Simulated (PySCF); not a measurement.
H6NSi2, SMILES [SiH3][N][SiH3] (connectivity only; charge and spin as stated), charge -1, multiplicity 1. Heavy atoms are numbered as in [SiH3:1][N:2][SiH3:3]. Hydrogens are named by the atom that carries them.

Coordinates come from a B3LYP-D3(BJ)/def2-SVPD optimisation. The multiplicity is an assumed one; other spin states were not compared. The isomer is the one that the SMILES or the coordinates give; other isomers of the formula were not compared.

These are r2SCAN/def2-TZVPD (PySCF) values and carry that method's errors.

Mulliken values depend strongly on the basis, most of all with diffuse functions as here. Atomic charges (e), one atom of each kind:

```tsv
atom	IAO	meta-Löwdin	Mulliken
Si1 (SiH3)	0.73	0.56	0.02
N2	-1.13	-0.97	-0.31
H on Si1	-0.21	-0.18	-0.13
```
